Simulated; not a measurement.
Results of a calculation; reference values are marked as such.
Initial-state core-level shifts of neutral fermium when its valence configuration changes from [Rn] 5f12 7s2. Code: a radial shooting solver on a logarithmic mesh with Libxc functionals. Model: Dirac Kohn-Sham, PBEsol, spin-unpolarised, spherical densities, finite nucleus; open shells are shared between the two j in proportion to 2j + 1; Fermi nuclear charge, rms radius 5.89 fm (estimated from 0.836 A^(1/3) + 0.57 fm). Shifts are changes of the shell-averaged eigenvalues in eV (positive: less bound); the change of the density at the nucleus, which sets a Mossbauer isomer shift, is in e/bohr^3, on a base of 1.216e+07.

valence                2s       4f       5p      6p  density at nucleus
5f11 7s2 7p1       -8.269   -8.545   -8.381  -5.829                +366
5f11 6d1 7s2       -5.680   -5.978   -5.793  -3.269                +273
5f12 7s1 7p1       -1.825   -1.811   -1.820  -1.864                -225
5f11.5 7s2 7p0.5   -4.044   -4.176   -4.109  -2.927                +175
5f9 6d3 7s2       -17.334  -18.371  -17.487  -8.676                +860
5f12 6d0.5 7s1.5   -0.037   -0.037   -0.030  -0.019                -128
5f12 6d1 7s1       -0.097   -0.098   -0.084  -0.062                -254
5f11 6d1 7s1 7p1   -7.332   -7.625   -7.443  -4.918                  +5

Cost: 9 timed runs behind this needed 0.17 to 0.19 s of wall time each (median 0.17 s), on one thread (processor not recorded).
